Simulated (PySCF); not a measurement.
Which level of theory gave which numbers?

Metadifluorobenzene, C6H4F2.
InChI=1S/C6H4F2/c7-5-2-1-3-6(8)4-5/h1-4H

The closed-shell ground state was solved 4 times with PySCF (density fitting, gas phase), always in the pcSseg-2 basis (344 functions), with these functionals: B97-2, KT3, PBE0 and wB97X-D. Geometry: PBE0-D3(BJ)/def2-TZVP; no solvent, vibrations or thermal averaging.

```
row  total energy (Eh)  HOMO (eV)  LUMO (eV)  dipole (D)
  P          -430.4290      -7.40      -0.70        1.48
  Q          -437.0553      -6.31      -1.51        1.36
  R          -430.7526      -9.16       1.06        1.50
  S          -430.7485      -7.15      -0.73        1.47
```

Problem. Which functional belongs to which row?

Solution. P = PBE0, Q = KT3, R = wB97X-D, S = B97-2. By rising HOMO–LUMO gap: KT3 (GGA) 4.80 eV; B97-2 (global hybrid, 21 % exact exchange) 6.42 eV; PBE0 (global hybrid, 25 % exact exchange) 6.70 eV; wB97X-D (range-separated hybrid) 10.22 eV. Total energies of different functionals aren't bounds to one another; each is stationary for its own functional.

The pairwise dispersion term of wB97X-D wasn't added to the energies; at a given geometry it leaves orbitals and properties as they are.

Wall time of the runs with 12 atoms in the input: PBE0/pcSseg-2 NMR shielding, 47 s; B97-2/pcSseg-2 NMR shielding, 47 s; wB97X-D/pcSseg-2 NMR shielding, 59 s; KT3/pcSseg-2 NMR shielding, 66 s. They ran on 2 threads of Intel Xeon Platinum 8259CL. This isn't a like-for-like benchmark. The hosts were shared with other jobs, which can slow a run.
